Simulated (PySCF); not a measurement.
Two species compared at the same levels of theory.

First species: C₅H₈F₃PS.
Numbering: `[CH3:1][S:2][CH2:3][P:4]([CH3:5])[C:6]([F:7])=[C:8]([F:9])[F:10]` (hydrogens: H11, H12, H13 on C1; H14, H15 on C3; H16, H17, H18 on C5)

Second species: [VO2F2]- (charge -1 and singlet state).
SMILES: `[O]=[V-](=[O])([F])[F]`

Levels: B3LYP/def2-SVPD for HOMO energy, LUMO energy, HOMO–LUMO gap, static isotropic polarisability and electronic spatial extent ⟨r²⟩ about the centre of nuclear charge; TDDFT B3LYP/def2-SVPD for lowest singlet excitation; TDA B3LYP/def2-SVPD for lowest triplet excitation (Tamm–Dancoff); PBE0-D3(BJ)/def2-SVP for rotational constant A and rotational constant C. Geometries: PBE0-D3(BJ)/def2-SVP. Each structure is a single optimised conformer of the isolated species, non-relativistic unless stated. Electronic properties by PySCF.

The conformers computed, where there is a choice (atom-mapped SMILES and torsion angles):
- `[CH3:1][S:2][CH2:3][P:4]([CH3:5])[C:6]([F:7])=[C:8]([F:9])[F:10]`: C1–S2–C3–P4 -177°, S2–C3–P4–C5 54°, C3–P4–C6–F7 129°

Values for the first species:

* HOMO energy: -6.30 eV
* LUMO energy: -0.38 eV
* HOMO–LUMO gap: 5.92 eV
* Lowest singlet excitation: 5.03 eV
* Lowest triplet excitation (Tamm–Dancoff): 3.98 eV
* Static isotropic polarisability: 111.7 au
* Electronic spatial extent ⟨r²⟩ about the centre of nuclear charge: 2090 bohr²
* Rotational constant A: 1.136 GHz
* Rotational constant C: 0.564 GHz

(1) Estimate the same properties for the second species, and the change in each.

## Answers

(1) 
| property | first | second | second less first |
| --- | --- | --- | --- |
| HOMO energy | -6.30 eV | -3.02 eV | +3.28 eV |
| LUMO energy | -0.38 eV | 2.74 eV | +3.12 eV |
| HOMO–LUMO gap | 5.92 eV | 5.76 eV | -0.16 eV |
| lowest singlet excitation | 5.03 eV | 4.23 eV | -0.80 eV |
| lowest triplet excitation (Tamm–Dancoff) | 3.98 eV | 3.90 eV | -0.08 eV |
| static isotropic polarisability | 111.7 au | 45.0 au | -66.7 au |
| electronic spatial extent ⟨r²⟩ about the centre of nuclear charge | 2090 bohr² | 449 bohr² | -1641 bohr² |
| rotational constant A | 1.136 GHz | 4.156 GHz | +3.020 GHz |
| rotational constant C | 0.564 GHz | 3.452 GHz | +2.888 GHz |

On the first: The 10 singlets span 5.03 to 6.36 eV, and their oscillator strengths add up to 0.23. The polarisability is 16.55 Å³ as a volume (1 au = 0.148185 Å³), or 1.16 au for each of the 96 electrons.

On the second: No computed singlet falls in the visible range (750 to 380 nm, 1.65 to 3.26 eV); S1 lies 0.97 eV above its blue end. The vertical singlet–triplet gap S1 − T1 is 0.33 eV (TDDFT singlet less Tamm–Dancoff triplet; S1: HOMO→LUMO, weight 0.97; T1: HOMO→LUMO, weight 0.97). The geometry's basis has no diffuse functions, a weakness for an anion.

Wall times with 5 to 18 atoms in the input: PBE0-D3(BJ)/def2-SVP geometry optimisation (2 runs), 11 s to 7.2 min each; TDDFT B3LYP/def2-SVPD (2 runs), 9.8 s to 7.4 min each. They ran on one thread of Arm Neoverse N1 (where recorded). Each time covers all that its run computed. Some hosts were shared, so the times are rough.
